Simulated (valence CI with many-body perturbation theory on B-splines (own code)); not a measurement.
Hs102+: calculated level list

Calculated by configuration interaction combined with many-body perturbation theory (CI+MBPT): four valence electrons over a frozen Dirac-Fock core [He], radial functions for each j: 9 s, 9 p, 8 d, 6 f, 3 g, 1 h, with the one-electron correlation potential Σ1, the two-electron term Σ2, the three-electron term Σ3, Breit, model QED; selected CI, second order for the rest, scaled by the run's own slope (own B-spline code, finite nucleus).

No measured spectrum was set against this ion. As an estimate, large intervals hold to a few tenths of a per cent, small ones and those within an open d or f shell to about a per cent.

Levels 1 to 39 of 39, with energies above the lowest level, (2s^2 2p1/2^2) J=0. "Leading %" is the weight of the configuration and term that name the level; weights of strongly mixed levels are sums over their largest components and can fall short, so below about 35 % the name and the second component can differ from the true leading terms, or belong to a minority configuration. In the jj column 3d3/2^4 stands for four electrons in 3d with j = 3/2.

```
No.  Configuration  Term  J  E (eV)  Leading %    Second component      g                Leading jj
  1        2s2 2p2    3P  0       0         67     33 % 2s2 2p2 1S             2s^2 2p1/2^2 (100 %)
  2        2s2 2p2    3P  1    9157        100                      1.432  2s^2 2p1/2 2p3/2 (100 %)
  3        2s2 2p2    1D  2    9168         66     34 % 2s2 2p2 3P  1.076  2s^2 2p1/2 2p3/2 (100 %)
  4         2s 2p3   3P°  2    9710         50     23 % 2s 2p3 5S°  1.417  2s 2p1/2^2 2p3/2 (100 %)
  5         2s 2p3   1P°  1    9866         33     28 % 2s 2p3 3D°  1.092  2s 2p1/2^2 2p3/2 (100 %)
  6        2s2 2p2    3P  2   18432         66     33 % 2s2 2p2 1D  1.251       2s^2 2p3/2^2 (99 %)
  7        2s2 2p2    1S  0   18546         66     33 % 2s2 2p2 3P              2s^2 2p3/2^2 (99 %)
  8         2s 2p3   5S°  2   18845         51     45 % 2s 2p3 3D°  1.507  2s 2p1/2 2p3/2^2 (100 %)
  9         2s 2p3   3D°  3   18884        100                      1.238  2s 2p1/2 2p3/2^2 (100 %)
 10         2s 2p3   3P°  0   19029        100                             2s 2p1/2 2p3/2^2 (100 %)
 11         2s 2p3   1D°  2   19063         74     22 % 2s 2p3 3D°  0.992  2s 2p1/2 2p3/2^2 (100 %)
 12         2s 2p3   3S°  1   19065         53     43 % 2s 2p3 3D°  1.272  2s 2p1/2 2p3/2^2 (100 %)
 13         2s 2p3   3P°  1   19071         64     32 % 2s 2p3 1P°  1.212  2s 2p1/2 2p3/2^2 (100 %)
 14            2p4    3P  2   19649         66         33 % 2p4 1D  1.255    2p1/2^2 2p3/2^2 (99 %)
 15            2p4    1S  0   19764         66         34 % 2p4 3P           2p1/2^2 2p3/2^2 (99 %)
 16      2s2 2p 3s   3P°  0   27379        100                                2s^2 2p1/2 3s (100 %)
 17      2s2 2p 3s   3P°  1   27381         67  33 % 2s2 2p 3s 1P°  1.245     2s^2 2p1/2 3s (100 %)
 18      2s2 2p 3p    3D  1   27526         74   22 % 2s2 2p 3p 1P  0.576  2s^2 2p1/2 3p1/2 (100 %)
 19      2s2 2p 3p    3P  0   27637         66   33 % 2s2 2p 3p 1S          2s^2 2p1/2 3p1/2 (98 %)
 20      2s 2p2 3s    5P  1   27903         38   33 % 2s 2p2 3s 3S  1.923     2s 2p1/2^2 3s (100 %)
 21      2s 2p2 3s    3P  0   27985         66   32 % 2s 2p2 3s 1S             2s 2p1/2^2 3s (98 %)
 22      2s 2p2 3p   3P°  1   28070         33  19 % 2s 2p2 3p 5D°  1.255  2s 2p1/2^2 3p1/2 (100 %)
 23      2s 2p2 3p   3P°  0   28078         55  38 % 2s 2p2 3p 5D°         2s 2p1/2^2 3p1/2 (100 %)
 24         2s 2p3   3P°  2   28237         50     21 % 2s 2p3 5S°  1.403        2s 2p3/2^3 (100 %)
 25         2s 2p3   1P°  1   28392         34     27 % 2s 2p3 3D°  1.102        2s 2p3/2^3 (100 %)
 26            2p4    3P  1   28880        100                      1.432     2p1/2 2p3/2^3 (100 %)
 27            2p4    1D  2   28890         67         33 % 2p4 3P  1.073     2p1/2 2p3/2^3 (100 %)
 28      2s2 2p 3p    3D  2   30278         50   33 % 2s2 2p 3p 1D  1.108  2s^2 2p1/2 3p3/2 (100 %)
 29      2s2 2p 3p    3P  1   30281         50   30 % 2s2 2p 3p 3S  1.488  2s^2 2p1/2 3p3/2 (100 %)
 30      2s2 2p 3d   3F°  2   30382         75  20 % 2s2 2p 3d 1D°  0.707  2s^2 2p1/2 3d3/2 (100 %)
 31      2s2 2p 3d   3D°  1   30409         50  33 % 2s2 2p 3d 1P°  0.820  2s^2 2p1/2 3d3/2 (100 %)
 32      2s 2p2 3p   3P°  2   30803         38  17 % 2s 2p2 3p 5P°  1.446   2s 2p1/2^2 3p3/2 (99 %)
 33      2s 2p2 3p   3D°  1   30819         28  22 % 2s 2p2 3p 1P°  1.148  2s 2p1/2^2 3p3/2 (100 %)
 34      2s 2p2 3d    3D  1   30911         49   32 % 2s 2p2 3d 5F  0.480  2s 2p1/2^2 3d3/2 (100 %)
 35      2s 2p2 3d    3D  2   30913         30   16 % 2s 2p2 3d 3F  1.050  2s 2p1/2^2 3d3/2 (100 %)
 36      2s2 2p 3d   3F°  3   30971         45  33 % 2s2 2p 3d 1F°  1.063  2s^2 2p1/2 3d5/2 (100 %)
 37      2s2 2p 3d   3P°  2   30971         48  35 % 2s2 2p 3d 3D°  1.274   2s^2 2p1/2 3d5/2 (99 %)
 38      2s 2p2 3d    3D  3   31484         40   15 % 2s 2p2 3d 5D  1.289  2s 2p1/2^2 3d5/2 (100 %)
 39      2s 2p2 3d    3D  2   31508         27   23 % 2s 2p2 3d 3F  1.043  2s 2p1/2^2 3d5/2 (100 %)
```

The ionisation energy to 2s2 2p 2P°_1/2 of the next ion comes out as 47311 eV (NIST: 47300 ± 500 eV (theoretical)). All 39 levels together are meant to be complete up to 31626 eV.

Time and hardware: the run behind this took 18 s (wall time) on one thread of Arm Neoverse V1. The host was shared with other jobs.
